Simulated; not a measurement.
Results of a calculation; reference values are marked as such.
Rn71+, 15 electrons, occupied as [Ne] 3s2 3p3. Level of theory: Dirac Kohn-Sham, PBE, spin-unpolarised, spherical densities, point nucleus; open shells fill j = l - 1/2 first (a radial shooting solver on a logarithmic mesh with Libxc functionals).

Unscreened Slater integrals over Kohn-Sham orbitals (cm^-1). Large and small components are both included. Empty in this configuration: 3d3/2.

\begin{tabular}{lr}
integral & value \\ \hline
F0(3p3/2,3p3/2) & 1273000 \\
F2(3p3/2,3p3/2) & 629090 \\
F0(3p3/2,3p1/2) & 1330100 \\
G2(3p3/2,3p1/2) & 624230 \\
F0(3p3/2,3s1/2) & 1286100 \\
G1(3p3/2,3s1/2) & 825910 \\
F0(3p3/2,2p3/2) & 1683600 \\
F2(3p3/2,2p3/2) & 450530 \\
G0(3p3/2,2p3/2) & 182390 \\
G2(3p3/2,2p3/2) & 200330 \\
F0(3p3/2,3d3/2) & 1355700 \\
F2(3p3/2,3d3/2) & 631420 \\
G1(3p3/2,3d3/2) & 623060 \\
G3(3p3/2,3d3/2) & 426050 \\
F0(3p1/2,3p1/2) & 1400200 \\
F0(3p1/2,3s1/2) & 1345700 \\
G1(3p1/2,3s1/2) & 820940 \\
F0(3p1/2,2p3/2) & 1819500 \\
G2(3p1/2,2p3/2) & 202130 \\
F0(3p1/2,3d3/2) & 1430900 \\
G1(3p1/2,3d3/2) & 754900 \\
F0(3s1/2,3s1/2) & 1303000 \\
F0(3s1/2,2p3/2) & 1695700 \\
G1(3s1/2,2p3/2) & 176670 \\
F0(3s1/2,3d3/2) & 1374800 \\
G2(3s1/2,3d3/2) & 525310 \\
F0(2p3/2,2p3/2) & 3353200 \\
F2(2p3/2,2p3/2) & 1594900 \\
F0(2p3/2,3d3/2) & 1884200 \\
F2(2p3/2,3d3/2) & 629160 \\
G1(2p3/2,3d3/2) & 575260 \\
G3(2p3/2,3d3/2) & 332470 \\
F0(3d3/2,3d3/2) & 1502000 \\
F2(3d3/2,3d3/2) & 773770 \\
\end{tabular}

Run time: the run behind this needed 0.06 s (wall time) on one thread of Arm Neoverse V2. The host was shared with other jobs.
